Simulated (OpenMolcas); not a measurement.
Br3+, I3+, At3+: ns2 np2 down the group

```
Program             : OpenMolcas 26.06
Method              : MS-RASPT2, IPEA 0.25 Eh, imaginary shift 0.1 Eh
Basis               : ANO-RCC-VQZP
Scalar Hamiltonian  : DKH2, point nucleus
Spin-orbit coupling : RASSI with atomic mean-field integrals over the reference wave functions, term energies averaged over their components
```

Active space for each ion: 2 electrons in 9 orbitals (RAS2 p; RAS3 d s, at most 1 electron); closed shells correlated by CASPT2: Br3+ 3d 4s; I3+ 4d 5s; At3+ 5d 6s.

Computed levels in cm-1 above 3P0:

```
                               Level   Br3+    I3+   At3+
                                 3P1   2240   5600  21660
                                 3P2   5010   9580  53160
                                 1D2  15790  20490  26740
                                 1S0  37380  38640  68940
weight of 3P in the lowest level (%)     98     94     82
```

Mixed levels, with the weight of the term that names them: At3+ 3P2 (51 %), At3+ 1D2 (51 %).

The fine-structure level 3P2 changes by a factor of 10.6 from Br3+ to At3+.

Without spin-orbit coupling 1D lies 11380, 9090, 8580 cm-1 above 3P in that order; the difference to the level 1D2, of either sign, comes from spin-orbit coupling, which also lowers the zero.

CASPT2 breaks the degeneracy within a term, and the mean is taken; among the terms shown or strongly mixed into the levels shown the widest spread is 120 cm-1 (4s2 4p2 1D, Br3+). Over all roots computed the reference weight is 0.87 to 0.97 in Br3+, 0.85 to 0.93 in I3+; the roots of lowest weight are the least certain, and an intruder state may touch them. With the s shell closed, the reference lacks s² → p² mixing. Spin-orbit splittings of 6p shells tend to come out small when the coupling is added on scalar orbitals (holds for At3+). Levels of configurations outside the active space are missing.

Cost: 3 timed runs behind this took 28 to 57 s of wall time each, on one thread (processor not recorded).
